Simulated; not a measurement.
Values are calculated unless marked as measured or tabulated.
Question: Ra10+, 78 electrons, occupied as [Xe] 4f14 5d10 (the NIST ground configuration). Level of theory: Dirac Kohn-Sham, LB94 model potential, spin-unpolarised, spherical densities, finite nucleus; Fermi nuclear charge, rms radius 5.7211 fm (a radial shooting solver on a logarithmic mesh with Libxc functionals). Some entries of the table are withheld. Estimate them.

orbital  occ.  eigenvalue (eV)  r(max) (bohr)
1s1/2       2              (1)       0.008778
2s1/2       2        -19302.11        0.05184
2p1/2       2              (2)        0.03734
2p3/2       4              (3)        0.04581
3s1/2       2        -4904.330         0.1461
3p1/2       2        -4587.683         0.1355
3p3/2       4        -3883.175         0.1524
3d3/2       4        -3363.704         0.1176
3d5/2       6        -3217.371         0.1221
4s1/2       2        -1312.441         0.3266
4p1/2       2        -1171.067            (4)
4p3/2       4        -992.7356            (5)
4d3/2       4        -762.0834         0.3452
4d5/2       6        -728.8289         0.3551
4f5/2       6        -427.1625         0.3054
4f7/2       8        -418.7978         0.3099
5s1/2       2              (6)         0.6852
5p1/2       2        -331.8348         0.7086
5p3/2       4        -291.1801         0.7826
5d3/2       4              (7)         0.8607
5d5/2       6              (8)         0.8854

Answer: 
(1) 1s1/2 eigenvalue (eV): -104369.8
(2) 2p1/2 eigenvalue (eV): -18619.42
(3) 2p3/2 eigenvalue (eV): -15521.55
(4) 4p1/2 r(max) (bohr): 0.3228
(5) 4p3/2 r(max) (bohr): 0.3564
(6) 5s1/2 eigenvalue (eV): -385.0346
(7) 5d3/2 eigenvalue (eV): -212.8803
(8) 5d5/2 eigenvalue (eV): -206.9164

Time and hardware: the calculation behind this needed 0.24 s of wall time on one thread (processor not recorded).
